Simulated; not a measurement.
Consider the ligand exchange at the Si–C bond: `Cl[SiH2]C[SiH2]Cl` + `C=C[NH][GeH3]` → `C=C[N]([GeH3])[SiH2]Cl` + `C[SiH2]Cl`.

Isolated molecules relaxed with PBE0-D4/def2-TZVP; ΔE leaves out vibrations. CBS: MP2 limit from def2 TZ/QZ plus the TZ coupled-cluster correction, frozen cores. For Ge outer-core shells are correlated without core-valence functions, which leaves a few kJ/mol of doubt a bond. Scalar relativity is left out up to krypton. One conformer a species, not always the lowest.

```
                 species  CCSD/CBS(def2) energy (Eh)
     `Cl[SiH2]C[SiH2]Cl`                 -1539.45857
         `C=C[NH][GeH3]`                 -2211.06879
`C=C[N]([GeH3])[SiH2]Cl`                 -2960.59635
             `C[SiH2]Cl`                  -789.95602
```

Task: Work out ΔE.

Result: ΔE = (-2960.59635) + (-789.95602) − (-1539.45857) − (-2211.06879) = -0.02501 Eh = -15.7 kcal/mol. CCSD(T)/CBS gives -16.1 kcal/mol.

Largest T1 diagnostic among the species: 0.012.

The D4 term adds −2.1 kcal/mol with B3LYP and −1.2 kcal/mol with PBE0; it sums over pairs of atoms, weighted by their polarisabilities, and B3LYP, whose exchange is more repulsive, gets the larger term. In def2-TZVPP, CCSD(T) changes the Hartree–Fock value by −2.0 kcal/mol (the triples alone add −0.4 kcal/mol) and MP2 changes it by −2.8 kcal/mol.

B3LYP here is the variant with VWN-RPA as its local correlation; programs differ in this.

Wall-clock times of runs on species here (8 to 14 atoms): PBE0-D4/def2-TZVPP single point (4 runs), 2.6 to 13 s each on 2 to 4 threads, plus one NVIDIA H100 GPU for one of the runs; PBE0-D4/def2-TZVP vibrational analysis (3 runs), 74 s to 2.2 min each on 2 to 4 threads, plus one NVIDIA H100 GPU for one of the runs. They ran on AMD EPYC 7R13 or Arm Neoverse V1 (where recorded). Some hosts and some GPUs were shared, and the program was a development build.
